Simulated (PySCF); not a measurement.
B3LYP has the VWN-RPA correlation part, as in Gaussian. 

The numbers are results of PySCF 2.14.0 with B3LYP-D3(BJ)/def2-TZVP, not measurements.

```python
import json, numpy as np
from pyscf import gto, dft
from fastk import lowrank_exchange
atoms = """
C     -0.110166     1.135942    -0.719119
S     -0.474821    -0.628525    -0.997575
O     -1.849367    -0.918808    -0.511467
C      0.663827    -1.200109     0.376559
O      1.831423    -0.982782     0.422798
H     -0.452714     1.417855     0.275386
H     -0.654831     1.692232    -1.479136
H      0.963497     1.284765    -0.828886
H      0.083144    -1.800575     1.108079
"""
def scf(charge, spin, dm0=None):
    mol = gto.M(atom=atoms, basis='def2-tzvp', ecp={}, charge=charge, spin=spin, verbose=4, max_memory=3780)
    mf = dft.KS(mol, xc='b3lyp').density_fit(auxbasis="def2-universal-jkfit")
    mf.disp = 'd3bj'
    mf.grids.level = 3
    mf.conv_tol = 1e-8
    mf.max_cycle = 60
    mf.kernel(dm0)
    if not mf.converged:
        mf = mf.newton().run(mf.mo_coeff, mf.mo_occ).undo_soscf()
    return mf
mf = scf(0, 0)
lowrank_exchange(mf)  # same exchange matrices as the stock routine, built faster for response steps
e, occ = np.ravel(mf.mo_energy), np.ravel(mf.mo_occ)
ev = 27.211386245988
occupied, empty = np.sort(e[occ > 0]) * ev, np.sort(e[occ == 0]) * ev
print("highest occupied levels (eV):", np.round(occupied[-6:], 3))
print("lowest empty levels (eV):", np.round(empty[:6], 3))
res = dict(converged=bool(mf.converged), energy=mf.e_tot, dispersion=float(mf.get_dispersion()) if mf.do_disp() else 0.0, nlc=bool(mf.do_nlc()), nao=mf.mol.nao, cycles=mf.cycles,
           occupied=occupied[-8:].tolist(), empty=empty[:8].tolist(), dipole=mf.dip_moment().tolist(), s2=float(mf.spin_square()[0]),
           mulliken=mf.mulliken_pop(verbose=3)[1].tolist(), meta_lowdin=mf.mulliken_meta(verbose=3)[1].tolist())
mf.grids = dft.gen_grid.Grids(mf.mol).set(level=1).build()  # coarser grid for the response steps
for singlet, n in ((True, 6), (False, 3)):
    td = mf.TDA(); td.singlet = singlet; td.nstates = n; td.conv_tol = 1e-4; td.kernel(); td.analyze(verbose=3)
    res["singlets" if singlet else "triplets"] = dict(e=(td.e * ev).tolist(), converged=np.ravel(td.converged).tolist(), f=td.oscillator_strength().tolist() if singlet else None)
dm = mf.make_rdm1()
res["vertical"] = []
for charge, spin in [(1, 1)]:
    ion = scf(charge, spin, np.array([dm / 2, dm / 2]) if dm.ndim == 2 else dm.sum(0))
    res["vertical"].append(dict(charge=charge, spin=spin, energy=ion.e_tot, converged=bool(ion.converged), s2=float(ion.spin_square()[0]), homo=float(np.ravel(ion.mo_energy)[np.ravel(ion.mo_occ) > 0].max() * ev)))
json.dump(res, open("result.json", "w"))
```

Output (fastk is a local helper that only speeds up exchange builds; the second block of atomic charges is the meta-Löwdin one):

```
nuclear repulsion = 232.345324550034
number of shells = 73
number of NR pGTOs = 279
number of NR cGTOs = 185
basis = def2-tzvp
ecp = {}

******** <class 'pyscf.df.df_jk.DFRKS'> ********
method = DFRKS
initial guess = minao
damping factor = 0
level_shift factor = 0
DIIS = <class 'pyscf.scf.diis.CDIIS'>
diis_start_cycle = 1
diis_space = 8
diis_damp = 0
SCF conv_tol = 1e-08
SCF conv_tol_grad = None
SCF max_cycles = 60
direct_scf = False
XC library pyscf.dft.libxc version 7.1.2
    S. Lehtola, C. Steigemann, M. J. T. Oliveira, and M. A. L. Marques,  SoftwareX 7, 1–5 (2018)
XC functionals = b3lyp
    P. J. Stephens, F. J. Devlin, C. F. Chabalowski, and M. J. Frisch,  J. Phys. Chem. 98, 11623 (1994)
radial grids:
    Treutler-Ahlrichs [JCP 102, 346 (1995); DOI:10.1063/1.469408] (M4) radial grids

becke partition: Becke, JCP 88, 2547 (1988); DOI:10.1063/1.454033
grids dens level: 3
symmetrized grids: False
small_rho_cutoff = 0
Initial guess from minao.
tot grids = 114512
******** <class 'pyscf.df.df.DF'> ********
auxbasis = def2-universal-jkfit
Calc dispersion correction with DFTD3.
Parameters: xc=b3lyp, version=d3bj, atm=False
init E= -627.981279716098
  HOMO = -0.284617846919936  LUMO = -0.122555902225059  gap/eV = 4.40993
cycle= 1 E= -627.071645639733  delta_E= 0.91  |g|= 1.21  |ddm|= 2.49
  HOMO = -0.121316131932759  LUMO = -0.0621420965777181  gap/eV = 1.61021
cycle= 2 E= -625.172080304228  delta_E=  1.9  |g|= 3.25  |ddm|= 3.54
  HOMO = -0.243908545772207  LUMO = -0.0656237071137227  gap/eV = 4.85138
cycle= 3 E= -627.328717549901  delta_E= -2.16  |g|= 0.29  |ddm|= 3.05
  HOMO = -0.242981410098478  LUMO = -0.0993524627735525  gap/eV = 3.90834
cycle= 4 E= -627.33038656778  delta_E= -0.00167  |g|=  0.3  |ddm|= 0.406
  HOMO = -0.257580351276525  LUMO = -0.089750462576923  gap/eV = 4.56688
cycle= 5 E= -627.34708688908  delta_E= -0.0167  |g|= 0.071  |ddm|= 0.208
  HOMO = -0.252602285791334  LUMO = -0.08559814938166  gap/eV = 4.54441
cycle= 6 E= -627.348055857287  delta_E= -0.000969  |g|= 0.0161  |ddm|= 0.0483
  HOMO = -0.252398002010573  LUMO = -0.0848698977767128  gap/eV = 4.55867
cycle= 7 E= -627.348109177529  delta_E= -5.33e-05  |g|= 0.0048  |ddm|= 0.0133
  HOMO = -0.252972614328299  LUMO = -0.0851714237206949  gap/eV = 4.56610
cycle= 8 E= -627.348114466893  delta_E= -5.29e-06  |g|= 0.000769  |ddm|= 0.00458
  HOMO = -0.252951069900898  LUMO = -0.0850652577509834  gap/eV = 4.56841
cycle= 9 E= -627.348114582448  delta_E= -1.16e-07  |g|= 0.000297  |ddm|= 0.000792
  HOMO = -0.252961244797867  LUMO = -0.0851128993287773  gap/eV = 4.56739
cycle= 10 E= -627.348114602554  delta_E= -2.01e-08  |g|= 0.000114  |ddm|= 0.000352
  HOMO = -0.252964240444443  LUMO = -0.0851060429966068  gap/eV = 4.56765
cycle= 11 E= -627.348114605607  delta_E= -3.05e-09  |g|= 2.65e-05  |ddm|= 0.000105
  HOMO = -0.252957531149577  LUMO = -0.0851067024004593  gap/eV = 4.56745
Extra cycle  E= -627.348114605417  delta_E= 1.9e-10  |g|= 4.05e-05  |ddm|= 6.53e-05
converged SCF energy = -627.348114605417
highest occupied levels (eV): [-11.925 -11.63  -10.535  -9.508  -7.767  -6.883]
lowest empty levels (eV): [-2.316  0.051  0.493  1.25   1.495  2.239]
Calc dispersion correction with DFTD3.
Parameters: xc=b3lyp, version=d3bj, atm=False
Dipole moment(X, Y, Z, Debye):  1.25192,  1.56275, -0.10324
 ** Mulliken atomic charges  **
charge of    0C =     -0.35315
charge of    1S =      0.48684
charge of    2O =     -0.54145
charge of    3C =      0.06625
charge of    4O =     -0.20518
charge of    5H =      0.14153
charge of    6H =      0.14580
charge of    7H =      0.14197
charge of    8H =      0.11738
 ** Mulliken atomic charges  **
charge of    0C =     -0.46344
charge of    1S =      0.96195
charge of    2O =     -0.83883
charge of    3C =      0.15203
charge of    4O =     -0.33484
charge of    5H =      0.13384
charge of    6H =      0.14332
charge of    7H =      0.14552
charge of    8H =      0.10045
tot grids = 36928

******** <class 'pyscf.tdscf.rks.TDA'> for <class 'pyscf.df.df_jk.DFRKS'> ********
nstates = 6 singlet
deg_eia_thresh = 1.000e-03
wfnsym = None
conv_tol = 0.0001
eigh lindep = 1e-12
eigh level_shift = 0
eigh max_cycle = 100

Excitation energies (eV)
[3.36761897 4.32716238 5.69950315 5.76920553 6.26375285 6.46770105]

** Singlet excitation energies and oscillator strengths **
Excited State   1:      3.36762 eV    368.17 nm  f=0.0078
Excited State   2:      4.32716 eV    286.53 nm  f=0.0144
Excited State   3:      5.69950 eV    217.54 nm  f=0.0137
Excited State   4:      5.76921 eV    214.91 nm  f=0.0004
Excited State   5:      6.26375 eV    197.94 nm  f=0.0468
Excited State   6:      6.46770 eV    191.70 nm  f=0.0073

******** <class 'pyscf.tdscf.rks.TDA'> for <class 'pyscf.df.df_jk.DFRKS'> ********
nstates = 3 triplet
deg_eia_thresh = 1.000e-03
wfnsym = None
conv_tol = 0.0001
eigh lindep = 1e-12
eigh level_shift = 0
eigh max_cycle = 100

Excitation energies (eV)
[2.82165966 3.90962535 4.94583488]

** Triplet excitation energies and oscillator strengths **
Excited State   1:      2.82166 eV    439.40 nm  f=0.0000
Excited State   2:      3.90963 eV    317.13 nm  f=0.0000
Excited State   3:      4.94583 eV    250.68 nm  f=0.0000

nuclear repulsion = 232.345324550034
number of shells = 73
number of NR pGTOs = 279
number of NR cGTOs = 185
basis = def2-tzvp
ecp = {}

******** <class 'pyscf.df.df_jk.DFUKS'> ********
method = DFUKS
initial guess = minao
damping factor = 0
level_shift factor = 0
DIIS = <class 'pyscf.scf.diis.CDIIS'>
diis_start_cycle = 1
diis_space = 8
diis_damp = 0
SCF conv_tol = 1e-08
SCF conv_tol_grad = None
SCF max_cycles = 60
direct_scf = False
number electrons alpha = 24  beta = 23
XC library pyscf.dft.libxc version 7.1.2
    S. Lehtola, C. Steigemann, M. J. T. Oliveira, and M. A. L. Marques,  SoftwareX 7, 1–5 (2018)
XC functionals = b3lyp
    P. J. Stephens, F. J. Devlin, C. F. Chabalowski, and M. J. Frisch,  J. Phys. Chem. 98, 11623 (1994)
radial grids:
    Treutler-Ahlrichs [JCP 102, 346 (1995); DOI:10.1063/1.469408] (M4) radial grids

becke partition: Becke, JCP 88, 2547 (1988); DOI:10.1063/1.454033
grids dens level: 3
symmetrized grids: False
small_rho_cutoff = 0
tot grids = 114512
******** <class 'pyscf.df.df.DF'> ********
auxbasis = def2-universal-jkfit
Calc dispersion correction with DFTD3.
Parameters: xc=b3lyp, version=d3bj, atm=False
init E= -627.348114605417
  alpha nocc = 24  HOMO = -0.252966629220862  LUMO = -0.0851027864141969
  beta  nocc = 23  HOMO = -0.285459635453769  LUMO = -0.252966629220862

WARN: HOMO -0.252966629220862 >= LUMO -0.252966629220862

cycle= 1 E= -626.958982419434  delta_E= 0.389  |g|= 0.295  |ddm|= 0.658
  alpha nocc = 24  HOMO = -0.568262957454685  LUMO = -0.34133946406588
  beta  nocc = 23  HOMO = -0.593403717555056  LUMO = -0.510456077241287
  HOMO = -0.568262957455  LUMO = -0.510456077241  gap/eV = 1.57301
cycle= 2 E= -626.84451479905  delta_E= 0.114  |g|= 0.624  |ddm|= 0.681
  alpha nocc = 24  HOMO = -0.552411461919809  LUMO = -0.344990062197283
  beta  nocc = 23  HOMO = -0.547800567364774  LUMO = -0.458291760383304
  HOMO = -0.547800567365  LUMO = -0.458291760383  gap/eV = 2.43566
cycle= 3 E= -626.991533526204  delta_E= -0.147  |g|= 0.199  |ddm|= 0.441
  alpha nocc = 24  HOMO = -0.532494121564017  LUMO = -0.316860971830906
  beta  nocc = 23  HOMO = -0.529389879591641  LUMO = -0.439638853717966
  HOMO = -0.529389879592  LUMO = -0.439638853718  gap/eV = 2.44225
cycle= 4 E= -627.006143041437  delta_E= -0.0146  |g|= 0.0478  |ddm|= 0.127
  alpha nocc = 24  HOMO = -0.529791830726712  LUMO = -0.310664711413409
  beta  nocc = 23  HOMO = -0.526372145709054  LUMO = -0.431555036616871
  HOMO = -0.526372145709  LUMO = -0.431555036617  gap/eV = 2.58010
cycle= 5 E= -627.006361762325  delta_E= -0.000219  |g|= 0.0459  |ddm|= 0.0479
  alpha nocc = 24  HOMO = -0.530270630695725  LUMO = -0.311712378277157
  beta  nocc = 23  HOMO = -0.525991832022029  LUMO = -0.429756352110445
  HOMO = -0.525991832022  LUMO = -0.42975635211  gap/eV = 2.61870
cycle= 6 E= -627.007209034272  delta_E= -0.000847  |g|= 0.01  |ddm|= 0.0261
  alpha nocc = 24  HOMO = -0.530672440161846  LUMO = -0.312159314290128
  beta  nocc = 23  HOMO = -0.526440125172805  LUMO = -0.429235001222807
  HOMO = -0.526440125173  LUMO = -0.429235001223  gap/eV = 2.64509
cycle= 7 E= -627.007247939536  delta_E= -3.89e-05  |g|= 0.0059  |ddm|= 0.00878
  alpha nocc = 24  HOMO = -0.530824640582658  LUMO = -0.311635279034654
  beta  nocc = 23  HOMO = -0.52666737112304  LUMO = -0.429207530049794
  HOMO = -0.526667371123  LUMO = -0.42920753005  gap/eV = 2.65202
cycle= 8 E= -627.00727128244  delta_E= -2.33e-05  |g|= 0.00177  |ddm|= 0.00644
  alpha nocc = 24  HOMO = -0.530816318252515  LUMO = -0.31163255243294
  beta  nocc = 23  HOMO = -0.526807626929696  LUMO = -0.429169544554625
  HOMO = -0.52680762693  LUMO = -0.429169544555  gap/eV = 2.65687
cycle= 9 E= -627.007273852485  delta_E= -2.57e-06  |g|= 0.000974  |ddm|= 0.00286
  alpha nocc = 24  HOMO = -0.530694776062629  LUMO = -0.311501663314083
  beta  nocc = 23  HOMO = -0.526820448157792  LUMO = -0.429145956728895
  HOMO = -0.526820448158  LUMO = -0.429145956729  gap/eV = 2.65786
cycle= 10 E= -627.007274616421  delta_E= -7.64e-07  |g|= 0.000476  |ddm|= 0.00141
  alpha nocc = 24  HOMO = -0.530656839173209  LUMO = -0.311494066302188
  beta  nocc = 23  HOMO = -0.526835830633388  LUMO = -0.429168790010515
  HOMO = -0.526835830633  LUMO = -0.429168790011  gap/eV = 2.65766
cycle= 11 E= -627.007274835804  delta_E= -2.19e-07  |g|= 0.000291  |ddm|= 0.000923
  alpha nocc = 24  HOMO = -0.530624801221444  LUMO = -0.311455297056369
  beta  nocc = 23  HOMO = -0.526847103394445  LUMO = -0.42918303474022
  HOMO = -0.526847103394  LUMO = -0.42918303474  gap/eV = 2.65757
cycle= 12 E= -627.007274928676  delta_E= -9.29e-08  |g|= 9.92e-05  |ddm|= 0.000528
  alpha nocc = 24  HOMO = -0.530593453032557  LUMO = -0.311432480948056
  beta  nocc = 23  HOMO = -0.526831882753896  LUMO = -0.429177039031487
  HOMO = -0.526831882754  LUMO = -0.429177039031  gap/eV = 2.65732
cycle= 13 E= -627.007274966252  delta_E= -3.76e-08  |g|= 6.51e-05  |ddm|= 0.000459
  alpha nocc = 24  HOMO = -0.530583031668888  LUMO = -0.311424798681635
  beta  nocc = 23  HOMO = -0.526827247479282  LUMO = -0.42918101487242
  HOMO = -0.526827247479  LUMO = -0.429181014872  gap/eV = 2.65709
cycle= 14 E= -627.007274980056  delta_E= -1.38e-08  |g|= 3.6e-05  |ddm|= 0.00032
  alpha nocc = 24  HOMO = -0.530571559552259  LUMO = -0.311412515322957
  beta  nocc = 23  HOMO = -0.52682305966389  LUMO = -0.429180129754087
  HOMO = -0.526823059664  LUMO = -0.429180129754  gap/eV = 2.65700
cycle= 15 E= -627.007274982637  delta_E= -2.58e-09  |g|= 1.94e-05  |ddm|= 0.000198
  alpha nocc = 24  HOMO = -0.530573773153441  LUMO = -0.311416411991885
  beta  nocc = 23  HOMO = -0.526821691473735  LUMO = -0.429177851499205
  HOMO = -0.526821691474  LUMO = -0.429177851499  gap/eV = 2.65702
Extra cycle  E= -627.007274981774  delta_E= 8.62e-10  |g|= 5.16e-05  |ddm|= 4.06e-05
converged SCF energy = -627.007274981774  <S^2> = 0.76056708  2S+1 = 2.0105393
```

Cost: very roughly 80 core-seconds.
